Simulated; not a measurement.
The numbers below are computed, except where a source is named.
Neutral seaborgium inside a hard spherical wall (all orbitals vanish at R), configuration held at [Rn] 5f14 6d4 7s2 and not refilled when levels cross. Code: a radial shooting solver on a logarithmic mesh with Libxc functionals. Model: scalar-relativistic Kohn-Sham, PBE, spin-unpolarised, spherical densities, point nucleus. Eigenvalues in eV, with the zero of energy where the potential of the charges vanishes at infinity; a dash marks a level that is unbound or too diffuse for the functional's potential to be trusted. A positive occupied level is held by the wall or, in an anion where self-interaction has pushed it up, behind a barrier. The pressure on the wall is -dE/dV.

R (bohr)  E (hartree)  kinetic (hartree)    e(6p)    e(5f)   e(7s)   e(6d)  e(7p, empty)  e(7d, empty)  pressure (GPa)
free      -40534.2339          51909.288  -40.272  -29.649  -6.902  -3.655        -1.169             -               0
20        -40534.2339          51909.288  -40.272  -29.649  -6.902  -3.655        -1.169             -        < 0.0001
15        -40534.2339          51909.288  -40.272  -29.649  -6.902  -3.654        -1.161         1.299        < 0.0001
10        -40534.2335          51909.292  -40.235  -29.610  -6.875  -3.622        -0.987         2.961          0.0110
7         -40534.2193          51909.404  -39.656  -29.012  -6.426  -3.118         0.242         7.477           0.855
3.5       -40532.8440          51915.746  -28.323  -16.520   9.586   9.167        27.836        56.216             398
3         -40531.1538          51922.975  -21.511   -8.757  24.378  18.309        50.526        88.281            1360
2.5       -40526.5340          51942.317   -7.745    6.139  58.546  37.710        98.633        150.69            5720
2         -40511.2885          52002.624   27.382   38.927  149.04  86.935        214.65        290.14           32200
1.5       -40446.2257          52237.564   150.07   126.54  435.50  248.46        554.15        670.15          276000

Run times: 10 timed runs behind this needed 0.27 to 0.33 s of wall time each (median 0.29 s), on one thread (processor not recorded).
